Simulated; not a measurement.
Reactions of CH₅Al₂N, SMILES `[AlH2][N]1[CH2][AlH]1`.

Computed with an electronic-structure code on PBE0-D4/def2-TZVP structures; ΔE is electronic, products minus reactants. CCSD(T)/CBS adds triple-zeta CCSD(T) − MP2 to the extrapolated MP2 energy (def2 sets, frozen cores). This one scheme is used for every species. Elements past krypton have def2 core potentials. For In outer-core shells are correlated without core-valence functions, which leaves a few kJ/mol of doubt a bond. One conformer a species, not always the lowest.

(1) Order these by ΔE at CCSD(T)/CBS, lowest first. (Best estimate.)
A. `[AlH2][N]1[CH2][AlH]1` + `BN(C)[SiH2]C` → `C[SiH2][N](C)[AlH2]` + `B[N]1[CH2][AlH]1`
B. `[AlH2][N]1[CH2][AlH]1` + `BC[SiH3]` → `[AlH2][CH2][SiH3]` + `B[N]1[CH2][AlH]1`
C. `[AlH2][N]1[CH2][AlH]1` + `BN` → `B[NH][AlH2]` + `[CH2]1[NH][AlH]1`
D. `[AlH2][N]1[CH2][AlH]1` + `C=C=N` → `C=C=[N][AlH2]` + `[CH2]1[NH][AlH]1`
E. `[AlH2][N]1[CH2][AlH]1` + `CC(F)[SiH2][SiH3]` → `C[CH](F)[AlH2]` + `[SiH3][SiH2][N]1[CH2][AlH]1`
F. `[AlH2][N]1[CH2][AlH]1` + `[CH3][InH2]` → `[AlH2][CH2][InH2]` + `[CH2]1[NH][AlH]1`
G. `[AlH2][N]1[CH2][AlH]1` + `C[SiH](C)C` → `C[SiH](C)[AlH2]` + `C[N]1[CH2][AlH]1`

Largest T1 diagnostic: 0.015, for `C[N]1[CH2][AlH]1`.

Results:

(1) B (-22.0 kJ/mol), D (-13.1 kJ/mol), A (+14.7 kJ/mol), C (+26.3 kJ/mol), E (+52.0 kJ/mol), F (+82.6 kJ/mol), G (+181.5 kJ/mol).

Wall times of runs on species here (6 to 15 atoms): PBE0-D4/def2-TZVP relaxation (19 runs), 3.3 to 56 s each; PBE0-D4/def2-TZVP vibrational analysis (16 runs), 9 s to 4.1 min each. They ran on 2 to 4 threads of various AMD EPYC, Arm Neoverse and Intel Xeon processors (where recorded). Some hosts were shared with other jobs. The program was a development build.
